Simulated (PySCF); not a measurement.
## Electronic absorption of Ga(NCMe)H3

Compound: Ga(NCMe)H3, C2H6GaN.
Bonds: Ga1–N2, N2–C3, C3–C4. Hydrogens: H8, H9, H10 on Ga1; H5, H6, H7 on C4.

Method used: PySCF, TDDFT PBE0/def2-SVPD, vertical, gas phase, core orbitals frozen in the response. Geometry: PBE0-D3(BJ)/def2-SVP; no solvent, vibrations or thermal averaging. The PBE0/def2-SVPD calculation is non-relativistic and has no spin–orbit coupling, an omission that weighs most on gallium.

Q: List the vertical singlet excitations with oscillator strengths and describe the spectrum.

A: 

```
state  λ (nm)  E (eV)       f             main configurations (H = HOMO, L = LUMO)
   S1   220.9    5.61  0.0000                                    H-1/H→L/L+1 (98%)
   S2   218.8    5.67  0.0076                                   H-1/H→L/L+1 (≥95%)
   S3   218.7    5.67  0.0083                                   H-1/H→L/L+1 (≥95%)
   S4   209.6    5.91   0.195                                    H-1/H→L/L+1 (97%)
   S5   198.3    6.25   0.015                                     H-1/H→L+2 (≥94%)
   S6   198.2    6.26   0.015                                     H-1/H→L+2 (≥94%)
   S7   177.7    6.98  0.0037                   H-1/H→L+3 (≥78%), H-1/H→L+4 (≥15%)
   S8   177.7    6.98  0.0039                   H-1/H→L+3 (≥78%), H-1/H→L+4 (≥15%)
   S9   169.6    7.31   0.127                   H-1/H→L+4 (≥82%), H-1/H→L+3 (≥14%)
  S10   169.5    7.31   0.128                   H-1/H→L+4 (≥82%), H-1/H→L+3 (≥14%)
  S11   155.5    7.97  0.0000                   H-4→L/L+1 (≥47%), H-3→L/L+1 (≥47%)
  S12   152.2    8.15  0.0000  H-1/H→L+6 (≥35%), H-1/H→L+7 (≥35%), H-1/H→L+9 (≥9%)
  S13   148.7    8.34  0.0000                   H-3→L/L+1 (≥45%), H-4→L/L+1 (≥44%)
  S14   148.6    8.34  0.0003                   H-3→L/L+1 (≥47%), H-4→L/L+1 (≥47%)
```

Triplets, Tamm–Dancoff:

| state | E (eV) | λ (nm) | main configurations (H = HOMO, L = LUMO) |
| --- | --- | --- | --- |
| T1 | 5.36 | 231.5 | H-1/H→L/L+1 (≥90%) |
| T2 | 5.48 | 226.2 | H-1/H→L/L+1 (≥94%) |
| T3 | 5.49 | 226.0 | H-1/H→L/L+1 (≥94%) |

The lowest singlet lies at 5.61 eV (221 nm, ultraviolet) and is dark (f under 0.0005); its leading configuration is HOMO-1/HOMO→LUMO/LUMO+1 (98%). The most intense listed level is S9/S10 at 7.31 eV (170 nm, f = 0.256 summed), 1.70 eV above S1. S2/S3, S5/S6, S7/S8, S9/S10 and S13/S14 lie within about 0.01 eV of each other in each set. Löwdin shares by element: HOMO (one of a set within 0.03 eV) hydrogen 53% or more, gallium 40%; LUMO (one of a set within 0.03 eV) carbon 47%, nitrogen 36%, hydrogen 6% or more. The listed states span 2.73 eV, and the widest gap between neighbours is 0.72 eV (S6 to S7). Of the 14 states listed, 5 reach f = 0.01 and 5 stay under 0.0005. Orbital energies (eV): HOMO-3 -11.05, HOMO-2 -10.23, HOMO-1 -7.27, HOMO -7.27, LUMO -0.56, LUMO+1 -0.56, LUMO+2 -0.23. Orbitals of the list HOMO-3 to LUMO+2 that lie within 0.01 eV of each other are written together with a slash and their weights summed (≥ marks a lower bound); for degenerate orbitals outside that list single weights are arbitrary. Singlets were solved by full linear response, triplets in the Tamm–Dancoff approximation. The highest level found (8.41 eV, f 0.020 so far) is left out, since the window may have cut off a degenerate partner.

Cost: the TDDFT PBE0/def2-SVPD run behind this (10 atoms in its input) needed 58 s of wall time on one thread of Intel Xeon at 2.5 GHz, with a peak memory of 0.65 GiB. The host was shared with other jobs.
